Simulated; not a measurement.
Reactions of `CCCCSC`.

Computed with an electronic-structure code on PBE0-D4/def2-TZVP structures; ΔE is electronic, products minus reactants. CCSD(T)/CBS adds triple-zeta CCSD(T) − MP2 to the extrapolated MP2 energy (def2 sets, frozen cores). This one scheme is used for every species. Functionals use def2-TZVPP. B3LYP here is the variant with VWN-RPA as its local correlation; programs differ in this. Triplets are unrestricted, without spin–orbit coupling. Elements past krypton have def2 core potentials. For Te outer-core shells are correlated without core-valence functions, which leaves a few kJ/mol of doubt a bond. Each species was taken in one conformer, which may not be the lowest.

| reaction | r2SCAN-D4 (kJ/mol) | ωB97M-V (kJ/mol) | PBE-D4 (kJ/mol) | B3LYP-D4 (kJ/mol) |
| --- | --- | --- | --- | --- |
| `CCCCSC` → `CCCSC` + `[CH2]` (triplet) | 412 | 438 | 440 | 426 |
| `CCCCSC` + H₂ → `CCSC` + ethane | -60 | -60 | -58 | -63 |
| `CCCCSC` + `O[SiH](S)Cl` → `CO[SiH](S)Cl` + `CCCCS` | 52 | 51 | 54 | 48 |
| `CCCCSC` + `SBS` → `CSBS` + `CCCCS` | 2 | 4 | 3 | 3 |
| `CCCCSC` + CH₃NH₂ → `CCCCNC` + CH₃SH | 21 | 19 | 23 | 20 |
| `CCCCSC` + `C[Si]S` → `C[Si]SC` + `CCCSC` | 5 | 9 | 2 | 5 |
| `CCCCSC` + `CCF` → `CCC(C)F` + `CCSC` | -20 | -19 | -17 | -17 |
| `CCCCSC` + H₂Te → `CCC[TeH]` + `CSC` | 0 | 3 | -1 | -1 |

Give the CCSD(T)/CBS values in the same order. (Best estimate.)

The program gave: 436, -57, 53, 3, 23, 8, -18, -5 kJ/mol.

Largest T1 diagnostic: 0.014, for `SBS`.

Wall-clock times of runs on species here: PBE0-D4/def2-TZVP vibrational analysis (17 runs), 0.15 s to 4.7 min each. They ran on 2 to 4 threads of various AMD EPYC, Arm Neoverse and Intel Xeon processors (where recorded), plus one NVIDIA H100 GPU for one of the runs. Some shared hosts and GPUs; development build.
